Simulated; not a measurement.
C$_{3}$H$_{8}$OSi (`OC1([SiH3])CC1`). The species carries charge 0 and has multiplicity 1. Geometry: relaxed with PBE0-D4/def2-TZVP. It is one conformer, not always the lowest.

```xyz
13

O     1.654   -0.592    0.355
C     0.337   -0.164    0.094
Si    0.140    0.883   -1.443
C    -0.700   -1.185    0.445
C    -0.557    0.040    1.291
H     2.160    0.169    0.654
H    -1.280    1.314   -1.566
H     0.534    0.124   -2.658
H     1.006    2.091   -1.335
H    -0.312   -2.112    0.846
H    -1.572   -1.288   -0.189
H    -0.083   -0.081    2.257
H    -1.327    0.802    1.249
```

Task: What is the dipole moment at ωB97M-V/def2-TZVPP? (Estimate.)

Result: the program gave: 1.26 D, with components (-0.38, 0.89, 0.80) D in this frame, pointing from negative to positive charge.

Task: And with PBE, r2SCAN, B3LYP? (Estimate.)

Result: The calculation gave: PBE 1.21 D, r2SCAN 1.25 D, B3LYP 1.26 D.

Task: Give the Mulliken charges with ωB97M-V, r2SCAN, B3LYP in def2-TZVPP. (Estimate.)

Result: the program gave:
| atom | ωB97M-V | r2SCAN | B3LYP |
| --- | --- | --- | --- |
| O1 | -0.32 | -0.36 | -0.34 |
| C2 | 0.02 | 0.12 | 0.12 |
| Si3 | 0.18 | 0.29 | 0.27 |
| C4 | -0.17 | -0.10 | -0.16 |
| C5 | -0.20 | -0.15 | -0.20 |
| H6 | 0.18 | 0.20 | 0.19 |
| H7 | -0.03 | -0.08 | -0.08 |
| H8 | -0.02 | -0.07 | -0.06 |
| H9 | -0.04 | -0.08 | -0.08 |
| H10 | 0.10 | 0.06 | 0.09 |
| H11 | 0.10 | 0.06 | 0.09 |
| H12 | 0.11 | 0.06 | 0.09 |
| H13 | 0.09 | 0.05 | 0.08 |

B3LYP here is the variant with VWN-RPA as its local correlation; programs differ in this.

Wall-clock times of runs on this molecule (13 atoms): PBE0-D4/def2-TZVPP single point, 2.2 s; wB97M-V/def2-TZVPP single point, 7.5 s; PBE0-D4/def2-TZVP relaxation, 18 s. They ran on 4 threads of Intel Xeon Platinum 8488C. The hosts were shared, so the times are rough. The program was a development build.
